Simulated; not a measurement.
All-electron atom: Ce4+ in [Kr] 4d10 5s1.75 5p6 5d0.25 (fractional occupations, a model configuration). Calculated with a radial shooting solver on a logarithmic mesh with Libxc functionals: Dirac Kohn-Sham, BP86, spin-unpolarised, spherical densities, point nucleus; open shells fill j = l - 1/2 first.

Normalised radial functions P(r) = r R(r) (large component), r in bohr:

| r | 5p3/2 | 4f5/2 | 4f7/2 |
|---|---|---|---|
| 0.0008651 | 0.0004 | 0.0000 | 0.0000 |
| 0.0009991 | 0.0005 | 0.0000 | 0.0000 |
| 0.001154 | 0.0007 | 0.0000 | 0.0000 |
| 0.001322 | 0.0009 | 0.0000 | 0.0000 |
| 0.001527 | 0.0011 | 0.0000 | 0.0000 |
| 0.001763 | 0.0015 | 0.0000 | 0.0000 |
| 0.002036 | 0.0019 | 0.0000 | 0.0000 |
| 0.002333 | 0.0025 | 0.0000 | 0.0000 |
| 0.002694 | 0.0033 | 0.0000 | 0.0000 |
| 0.003112 | 0.0043 | 0.0000 | 0.0000 |
| 0.003594 | 0.0057 | 0.0000 | 0.0000 |
| 0.00415 | 0.0074 | 0.0000 | 0.0000 |
| 0.004755 | 0.0094 | 0.0000 | 0.0000 |
| 0.005491 | 0.0122 | 0.0000 | 0.0000 |
| 0.006342 | 0.0158 | 0.0000 | 0.0000 |
| 0.007324 | 0.0204 | 0.0000 | 0.0000 |
| 0.008391 | 0.0257 | 0.0000 | 0.0000 |
| 0.00969 | 0.0328 | 0.0000 | 0.0000 |
| 0.01119 | 0.0416 | 0.0000 | 0.0000 |
| 0.01292 | 0.0523 | 0.0000 | 0.0000 |
| 0.01493 | 0.0653 | 0.0001 | 0.0001 |
| 0.0171 | 0.0798 | 0.0001 | 0.0001 |
| 0.01975 | 0.0976 | 0.0002 | 0.0002 |
| 0.02281 | 0.1177 | 0.0004 | 0.0003 |
| 0.02634 | 0.1398 | 0.0006 | 0.0005 |
| 0.03018 | 0.1617 | 0.0010 | 0.0009 |
| 0.03485 | 0.1845 | 0.0016 | 0.0015 |
| 0.04025 | 0.2049 | 0.0026 | 0.0024 |
| 0.04648 | 0.2197 | 0.0042 | 0.0040 |
| 0.05368 | 0.2254 | 0.0068 | 0.0065 |
| 0.06151 | 0.2185 | 0.0106 | 0.0101 |
| 0.07103 | 0.1943 | 0.0166 | 0.0160 |
| 0.08203 | 0.1493 | 0.0258 | 0.0249 |
| 0.09474 | 0.0823 | 0.0394 | 0.0381 |
| 0.1085 | 0.0010 | 0.0579 | 0.0562 |
| 0.1254 | -0.0976 | 0.0853 | 0.0831 |
| 0.1448 | -0.1968 | 0.1232 | 0.1203 |
| 0.1672 | -0.2790 | 0.1738 | 0.1703 |
| 0.1931 | -0.3242 | 0.2394 | 0.2350 |
| 0.2212 | -0.3161 | 0.3161 | 0.3109 |
| 0.2555 | -0.2427 | 0.4126 | 0.4066 |
| 0.295 | -0.1048 | 0.5224 | 0.5157 |
| 0.3407 | 0.0786 | 0.6403 | 0.6332 |
| 0.3904 | 0.2607 | 0.7520 | 0.7448 |
| 0.4508 | 0.4178 | 0.8615 | 0.8546 |
| 0.5207 | 0.4915 | 0.9503 | 0.9442 |
| 0.6013 | 0.4484 | 1.0069 | 1.0020 |
| 0.6945 | 0.2822 | 1.0234 | 1.0201 |
| 0.7956 | 0.0350 | 1.0002 | 0.9985 |
| 0.9189 | -0.2736 | 0.9374 | 0.9376 |
| 1.061 | -0.5691 | 0.8430 | 0.8448 |
| 1.226 | -0.7938 | 0.7272 | 0.7304 |
| 1.404 | -0.9057 | 0.6072 | 0.6111 |
| 1.622 | -0.9057 | 0.4777 | 0.4821 |
| 1.873 | -0.8003 | 0.3549 | 0.3591 |
| 2.163 | -0.6286 | 0.2468 | 0.2505 |
| 2.498 | -0.4376 | 0.1588 | 0.1618 |
| 2.862 | -0.2761 | 0.0964 | 0.0985 |
| 3.305 | -0.1477 | 0.0512 | 0.0526 |
| 3.817 | -0.0678 | 0.0241 | 0.0249 |
| 4.408 | -0.0263 | 0.0099 | 0.0103 |
| 5.05 | -0.0090 | 0.0037 | 0.0039 |
| 5.832 | -0.0023 | 0.0011 | 0.0011 |
| 6.735 | -0.0005 | 0.0003 | 0.0003 |

5p3/2: eigenvalue -59.660 eV, 3 radial nodes at r = 0.109, 0.321, 0.809 bohr, <r> = 1.66 bohr, 90 % of the charge inside 2.37 bohr. 4f5/2 (empty): eigenvalue -48.346 eV, 0 radial nodes, <r> = 0.959 bohr, 90 % of the charge inside 1.59 bohr. 4f7/2 (empty): eigenvalue -47.950 eV, 0 radial nodes, <r> = 0.965 bohr, 90 % of the charge inside 1.60 bohr.

The run behind this needed 0.15 s of wall time on one thread of AMD EPYC 7R43. The host was shared with other jobs.
